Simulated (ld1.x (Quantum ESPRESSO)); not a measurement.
## Pseudopotential generation for Hf: ultrasoft, PBEsol, scalar-relativistic.

Input for ld1.x (Quantum ESPRESSO) 7.5:

```
&input
   title='Hf', zed=72., rel=1, dft='PBESOL', iswitch=3,
   config='[Xe] 4f14 5d2 6s1.5 6p0',
   nld=3, rlderiv=2.95, eminld=-7.0, emaxld=5.0, deld=0.02
 /
 &inputp
   pseudotype=3, tm=.true., lloc=-1, rcloc=2.65,
   nlcc=.true., rcore=1.10,
   which_augfun='PSQ', rmatch_augfun_nc=.true.,
   file_pseudopw='Hf.UPF', file_wfcaegen='ae.wfc', file_wfcncgen='nc.wfc', file_beta='beta', file_chi='chi', file_wfcusgen='us.wfc'
 /
6
5S  1  0   2.00   0.00  1.70  2.20  0.0
6S  2  0   1.50   0.00  1.70  2.20  0.0
5P  2  1   6.00   0.00  1.75  1.95  0.0
6P  3  1   0.00   0.00  1.75  1.95  0.0
5D  3  2   2.00   0.00  2.25  2.70  0.0
5D  3  2   0.00   0.65  2.25  2.70  0.0
 &test
   configts(1)='5s2 5p6 5d2 6s1.5 6p0'
 /
```

Command:

```bash
ld1.x < Hf.in > Hf.out
```

Resulting log (shortened: banner, matrices, multipoles, cross overlaps and the repeated all-electron block are left out):

```
[... start of the log left out ...]
     s(5S/5S) =  1.000000  <r> =   1.1348  <r2> =    1.4497  r(max) =   1.0109
     s(5P/5P) =  1.000000  <r> =   1.3423  <r2> =    2.0503  r(max) =   1.1599
     s(4D/4D) =  1.000000  <r> =   0.5353  <r2> =    0.3325  r(max) =   0.4716
     s(4F/4F) =  1.000000  <r> =   0.6773  <r2> =    0.5953  r(max) =   0.4542
     s(5D/5D) =  1.000000  <r> =   2.3731  <r2> =    6.8948  r(max) =   1.6876
     s(6S/6S) =  1.000000  <r> =   3.3036  <r2> =   12.3553  r(max) =   2.8529
     s(6P/6P) =  1.000000  <r> =   4.5111  <r2> =   23.2524  r(max) =   3.7559

     ------------------------ End of All-electron run ------------------------

     --------------------- Generating US pseudopotential ---------------------

      Generating local potential from pseudized AE potential:
      Matching radius rcloc =   2.6500

      Local pseudo, rcloc= 2.647 Estimated cut-off energy=     3.40 Ry

      Computing core charge for nlcc:

       r > 1.10 : true rho core
       r < 1.10 : rho core = a sin(br)/r    a=  11.38  b=   2.41

      Integrated core pseudo-charge :   7.28
      Wfc-us  5S rcutus= 2.222  Estimated cut-off energy=    11.73 Ry
      Wfc-us  6S rcutus= 2.222  Estimated cut-off energy=    23.95 Ry
      Wfc-us  5P rcutus= 1.961  Estimated cut-off energy=    21.89 Ry
      Wfc-us  6P rcutus= 1.961  Estimated cut-off energy=    39.41 Ry
      Wfc-us  5D rcutus= 2.714  Estimated cut-off energy=    15.64 Ry
           2        1272        1271   99.318700937059646

 %%%%%%%%%%%%%%%%%%%%%%%%%%%%%%%%%%%%%%%%%%%%%%%%%%%%%%%%%%%%%%%%%%%%%%%%%%%%%%
     Error in routine compute_chi (1):
     n is too large
 %%%%%%%%%%%%%%%%%%%%%%%%%%%%%%%%%%%%%%%%%%%%%%%%%%%%%%%%%%%%%%%%%%%%%%%%%%%%%%

     stopping ...
```

The run stopped because near the origin the numerical χ = (ε − T − V_loc)φ did not join its small-r series within 0.05 bohr.

The run took about 0.21 s on one core of a shared server CPU.
